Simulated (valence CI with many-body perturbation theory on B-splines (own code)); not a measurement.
Values are calculated unless marked as measured or tabulated.
**Lv XLIV: magnetic and hyperfine properties of the levels**

Level of theory: valence CI with perturbative core correlation (CI+MBPT): five valence electrons over a frozen Dirac-Fock core [Xe] 4f14, a basis of 7 s, 7 p, 8 d, 6 f, 4 g, 1 h functions for each j, with the one-electron correlation potential Σ1 (screened to all orders), the two-electron term Σ2, the three-electron term Σ3, Breit, model QED; selected single and double excitations, second order for the rest (own B-spline code, finite nucleus).

No measured spectrum was set against this ion. As an estimate, large intervals hold to a few tenths of a per cent, small ones and those within an open d or f shell to about a per cent. The list stops below the first excitations out of the core. Only levels of the ground parity were solved; by the run's estimate the other parity begins above the list, which can be wrong where configurations are misplaced. The start configuration was taken from a lighter ion of the sequence.

A/g_I is the dipole constant over the nuclear g factor μ/I (μ in nuclear magnetons, uniformly magnetised nucleus), B/Q the quadrupole constant per barn. Both hold the static response of the core; the bare values leave it out. Large factors of s and p1/2 electrons are usually good to 5 to 10 %; those of open d and f shells near neutrality can be off by tens of per cent, and small factors of p3/2, d and f electrons come from cancelling terms and can be off by a factor of two or in sign, in half-filled shells by more. B is blank for J = 1/2, where it vanishes, and for nearly pure S terms. Energies count from the lowest level.

Levels are named by their leading jj configuration (3d3/2^4 stands for four electrons in 3d with j = 3/2), which in mixed levels can hold well under half, so a name can repeat and another be missing. Letters in brackets count levels of one name in rising energy.

```csv
Level,E (cm⁻¹),g,A/g_I (MHz),A/g_I bare,B/Q (MHz/b),B/Q bare
(5d3/2^4 5d5/2) J=5/2,0,1.232,10300,15500,36300,32000
(5d3/2^3 5d5/2^2) J=5/2 [a],358140,1.325,2240,7800,10100,8400
(5d3/2^3 5d5/2^2) J=7/2 [a],389560,1.176,13100,17200,46100,42200
(5d3/2^3 5d5/2^2) J=3/2 [a],394200,1.118,19600,24300,33900,30900
(5d3/2^3 5d5/2^2) J=11/2,397730,1.094,20200,24100,-10600,-11400
(5d3/2^3 5d5/2^2) J=9/2,410420,1.132,17100,21100,42600,38600
(5d3/2^3 5d5/2^2) J=5/2 [b],420380,1.122,18000,22000,-4100,-3450
(5d3/2^3 5d5/2^2) J=7/2 [b],431360,1.057,23400,27000,-52000,-47600
(5d3/2^3 5d5/2^2) J=1/2,432720,1.702,-24300,-14800,,
(5d3/2^3 5d5/2^2) J=3/2 [b],482610,0.813,41800,43400,-48900,-45000
(5d3/2^2 5d5/2^3) J=5/2 [a],743900,1.351,-1260,3750,1110,1030
(5d3/2^2 5d5/2^3) J=7/2 [a],769900,1.213,10300,14800,-291,-261
(5d3/2^2 5d5/2^3) J=11/2,775130,1.099,19500,23200,120,139
(5d3/2^2 5d5/2^3) J=9/2 [a],778480,1.147,15700,19700,-2020,-1860
(5d3/2^2 5d5/2^3) J=1/2 [a],788110,0.413,75500,75100,,
(5d3/2^2 5d5/2^3) J=13/2,792750,1.072,21700,25300,-84.0,-36.0
(5d3/2^2 5d5/2^3) J=3/2 [a],794900,1.160,14900,19100,-230,-332
(5d3/2^2 5d5/2^3) J=5/2 [b],796700,1.020,25800,29000,-2450,-2110
(5d3/2^2 5d5/2^3) J=9/2 [b],814810,1.108,18900,22600,584,555
(5d3/2^2 5d5/2^3) J=7/2 [b],819760,0.988,28500,31600,-924,-782
(5d3/2^2 5d5/2^3) J=5/2 [c],822790,1.057,22900,26300,1670,1400
(5d3/2^2 5d5/2^3) J=3/2 [b],822940,0.872,37700,39900,2420,2340
(5d3/2^2 5d5/2^3) J=1/2 [b],840130,1.738,-31200,-23100,,
(5d3/2^2 5d5/2^3) J=7/2 [c],843720,1.032,25100,28400,278,203
(5d3/2^2 5d5/2^3) J=9/2 [c],866820,1.105,19100,22800,5420,5170
(5d3/2^2 5d5/2^3) J=3/2 [c],902260,1.183,12800,17100,-4620,-4300
(5d3/2^2 5d5/2^3) J=5/2 [d],916810,1.180,13000,17300,4250,4070
```

Timing: the run behind this took 4.8 min of wall time on one thread of Arm Neoverse V1. The host was shared with other jobs.
